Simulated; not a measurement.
Task: Species: Sg. Configuration: [Rn] 5f14 6d5.5 7s0.5 (fractional occupations, a model configuration). All-electron calculation, scalar-relativistic Kohn-Sham, BLYP, spin-unpolarised, spherical densities, point nucleus. Program: a radial shooting solver on a logarithmic mesh with Libxc functionals. Some entries of the table are withheld. Estimate them.

orbital  occ.  eigenvalue (Ry)  <1/r> (bohr^-1)
1s          2        -12240.91            165.8
2s          2        -2426.407              (1)
2p          6        -1881.495            29.09
3s          2        -639.2785            14.05
3p          6        -492.8476            11.35
3d         10        -395.2394            10.31
4s          2        -176.2581            6.147
4p          6        -128.8623            5.114
4d         10        -91.67045            4.596
4f         14              (2)            4.249
5s          2        -42.66954            2.880
5p          6        -27.20619            2.390
5d         10        -14.06655            2.023
6s          2         -6.58307            1.249
6p          6         -2.84975           0.9448
5f         14         -2.05100            1.519
7s        0.5         -0.46990           0.4121
6d        5.5         -0.20713           0.5304

Result: 
(1) 2s <1/r> (bohr^-1): 39.04
(2) 4f eigenvalue (Ry): -55.55538

Run time: the run behind this took 0.25 s of wall time on one thread (processor not recorded).
